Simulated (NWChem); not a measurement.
System: BH2SF3; SMILES of its parts FB(F)F.S

Here is an NWChem input.

```
start job
memory heap 200 mb stack 900 mb global 1100 mb
geometry units angstroms noautoz
  B     -0.001566     0.971136    -0.021137
  F      1.131613     1.087932    -0.683101
  F      0.013387     1.007430     1.299236
  F     -1.149236     1.093217    -0.657171
  S     -0.017410    -1.793638    -0.093900
  H      0.921588    -1.928307     0.866605
  H     -1.026604    -1.910376     0.795093
end
basis spherical
  B library def2-svp
  F library def2-svp
  S library def2-svp
  H library def2-svp
end
dft
  xc r2scan
  iterations 150
  mulliken
end
task dft gradient
```

Excerpt of the output:

```
             Northwest Computational Chemistry Package (NWChem) 7.3.0
             --------------------------------------------------------

 C1  symmetry detected

                             Geometry "geometry" -> ""
                             -------------------------

 Output coordinates in angstroms (scale by  1.889725989 to convert to a.u.)

  No.       Tag          Charge          X              Y              Z
 ---- ---------------- ---------- -------------- -------------- --------------
    1 B                    5.0000    -0.00053623     0.95090854    -0.00963223
    2 F                    9.0000     1.11286655     1.07999580    -0.70216599
    3 F                    9.0000     0.05089354     0.98012368     1.30999922
    4 F                    9.0000    -1.16635200     1.06764664    -0.61281981
    5 S                   16.0000     0.00237781    -1.81346831    -0.09756901
    6 H                    1.0000     0.96873536    -1.94616159     0.83568787
    7 H                    1.0000    -0.98077207    -1.94278329     0.81845654

 Effective nuclear repulsion energy (a.u.)     221.3431712507

                                 NWChem DFT Module
                                 -----------------

 Summary of "ao basis" -> "ao basis" (spherical)
 ------------------------------------------------------------------------------
       Tag                 Description            Shells   Functions and Types
 ---------------- ------------------------------  ------  ---------------------
 B                          def2-svp                 6       14   3s2p1d
 F                          def2-svp                 6       14   3s2p1d
 S                          def2-svp                 8       18   4s3p1d
 H                          def2-svp                 3        5   2s1p

            General Information
            -------------------
          SCF calculation type: DFT
          Wavefunction type:  closed shell.
          No. of atoms     :     7
          No. of electrons :    50
           Alpha electrons :    25
            Beta electrons :    25
          Charge           :     0
          Spin multiplicity:     1
          Use of symmetry is: off; symmetry adaption is: off
          Maximum number of iterations: 150
          AO basis - number of functions:    84
                     number of shells:    38
          Convergence on energy requested:  1.00D-06
          Convergence on density requested:  1.00D-05
          Convergence on gradient requested:  5.00D-04

              XC Information
              --------------
                      r^2SCAN Method XC Functional
               r^2SCAN metaGGA Exchange Functional  1.000
                     r^2SCAN Correlation Potential  1.000

             Grid Information
             ----------------
          Grid used for XC integration:  medium
          Radial quadrature: Mura-Knowles
          Angular quadrature: Lebedev.
          Tag              B.-S. Rad. Rad. Pts. Rad. Cut. Ang. Pts.
          ---              ---------- --------- --------- ---------
          B                   0.85       49          10.0       434
          F                   0.50       49          10.0       434
          S                   1.00       88           9.0       590
          H                   0.35       45          10.0       434
          Grid pruning is: on
          Number of quadrature shells:   374
          Spatial weights used:  Erf1

      Superposition of Atomic Density Guess
      -------------------------------------

 Sum of atomic energies:        -720.72740523

      Non-variational initial energy
      ------------------------------

 Total energy =    -721.804745
 1-e energy   =   -1440.312934
 2-e energy   =     497.165018
 HOMO         =      -0.326747
 LUMO         =       0.102302

     ---------------------------------------------
      Total Density - Mulliken Population Analysis
     ---------------------------------------------

    Atom       Charge   Shell Charges
 -----------   ------   -------------------------------------------------------
    1 B    5     4.00   1.99  0.60  0.07  0.94  0.16  0.25
    2 F    9     9.37   1.99  1.14  0.72  3.50  2.00  0.00
    3 F    9     9.38   1.99  1.14  0.72  3.51  2.01  0.00
    4 F    9     9.37   1.99  1.14  0.72  3.50  2.00  0.00
    5 S   16    16.27   2.00  1.99  1.19  0.63  5.94  1.77  2.72  0.03
    6 H    1     0.80   0.58  0.20  0.03
    7 H    1     0.80   0.58  0.20  0.03

[...]

                         DFT ENERGY GRADIENTS

    atom               coordinates                        gradient
                 x          y          z           x          y          z
   1 B      -0.001013   1.796957  -0.018202   -0.000015  -0.000202   0.000138
   2 F       2.103013   2.040896  -1.326901   -0.003080  -0.000168   0.001886
   3 F       0.096175   1.852165   2.475540   -0.000136   0.000170  -0.003789
   4 F      -2.204086   2.017560  -1.158062    0.003235  -0.000134   0.001650
   5 S       0.004493  -3.426958  -0.184379   -0.000012   0.000580   0.001281
   6 H       1.830644  -3.677712   1.579221   -0.000065  -0.000120  -0.000582
   7 H      -1.853390  -3.671328   1.546659    0.000074  -0.000126  -0.000585
```

Level: r2SCAN/def2-SVP. Structure relaxed at the PBE0/def2-SVP level.
